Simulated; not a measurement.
Results of a calculation; reference values are marked as such.
Hs3+, 105 electrons, occupied as [Rn] 5f14 6d4 7s1.

Level of theory: scalar-relativistic Kohn-Sham, r2SCAN, spin-polarised, spherical densities, finite nucleus; open shells are filled with parallel spins first (spin-orbit coupling, left out, can overturn this in heavy ions); meta-GGA in the generalised Kohn-Sham scheme; Fermi nuclear charge, rms radius 5.97 fm (estimated from 0.836 A^(1/3) + 0.57 fm) (a radial shooting solver on a logarithmic mesh with Libxc functionals).

Energy parts (eV):
| part | energy |
|---|---|
| total | -1157262.10 |
| kinetic | 1486464.71 |
| electron-nucleus | -3040432.51 |
| Hartree | 413991.11 |
| exchange-correlation | -17285.41 |

Orbitals (lengths in bohr, moments of r in powers of bohr; r(90%) holds 90 % of the orbital's charge):
| orbital | occ. | eigenvalue (eV) | <r^2> | <r> | r(90%) |
|---|---|---|---|---|---|
| 1s up | 1 | -174333.2 | 0.0001598 | 0.01051 | 0.0199 |
| 1s down | 1 | -174333.2 | 0.0001598 | 0.01051 | 0.0199 |
| 2s up | 1 | -34927.92 | 0.002333 | 0.04407 | 0.0696 |
| 2s down | 1 | -34927.71 | 0.002333 | 0.04407 | 0.0696 |
| 2p up | 3 | -26915.35 | 0.002341 | 0.04358 | 0.0717 |
| 2p down | 3 | -26915.17 | 0.002341 | 0.04358 | 0.0717 |
| 3s up | 1 | -9301.808 | 0.01509 | 0.1146 | 0.169 |
| 3s down | 1 | -9301.777 | 0.01509 | 0.1146 | 0.169 |
| 3p up | 3 | -7146.560 | 0.01763 | 0.1231 | 0.185 |
| 3p down | 3 | -7146.523 | 0.01763 | 0.1231 | 0.185 |
| 3d up | 5 | -5730.024 | 0.01499 | 0.1133 | 0.175 |
| 3d down | 5 | -5729.906 | 0.01499 | 0.1133 | 0.175 |
| 4s up | 1 | -2628.453 | 0.06765 | 0.2448 | 0.350 |
| 4s down | 1 | -2628.309 | 0.06765 | 0.2448 | 0.350 |
| 4p up | 3 | -1928.465 | 0.08376 | 0.2716 | 0.391 |
| 4p down | 3 | -1928.359 | 0.08376 | 0.2716 | 0.391 |
| 4d up | 5 | -1386.393 | 0.09044 | 0.2806 | 0.413 |
| 4d down | 5 | -1386.249 | 0.09044 | 0.2806 | 0.413 |
| 4f up | 7 | -868.4402 | 0.08291 | 0.2680 | 0.408 |
| 4f down | 7 | -868.2915 | 0.08290 | 0.2679 | 0.408 |
| 5s up | 1 | -676.5773 | 0.2673 | 0.4891 | 0.688 |
| 5s down | 1 | -676.1596 | 0.2674 | 0.4892 | 0.688 |
| 5p up | 3 | -448.1652 | 0.3528 | 0.5609 | 0.794 |
| 5p down | 3 | -447.8283 | 0.3530 | 0.5610 | 0.794 |
| 5d up | 5 | -254.3068 | 0.4601 | 0.6371 | 0.920 |
| 5d down | 5 | -254.0111 | 0.4597 | 0.6370 | 0.919 |
| 5f up | 7 | -75.8868 | 0.7557 | 0.8016 | 1.23 |
| 5f down | 7 | -75.2210 | 0.7395 | 0.7946 | 1.21 |
| 6s up | 1 | -138.7290 | 1.185 | 1.031 | 1.46 |
| 6s down | 1 | -137.4974 | 1.163 | 1.022 | 1.44 |
| 6p up | 3 | -80.9466 | 1.865 | 1.290 | 1.85 |
| 6p down | 3 | -78.0515 | 1.789 | 1.265 | 1.80 |
| 6d up | 4 | -35.8566 | 3.659 | 1.797 | 2.64 |
| 6d down | 0 | -30.9587 | 3.604 | 1.776 | 2.64 |
| 7s up | 1 | -35.0718 | 6.044 | 2.333 | 3.29 |
| 7s down | 0 | -29.4176 | 6.548 | 2.422 | 3.46 |

The highest occupied level is 7s up at -35.072 eV. The density falls to 0.001 e/bohr^3 at r = 3.73 bohr.

The calculation behind this took 0.33 s on one thread (processor not recorded).
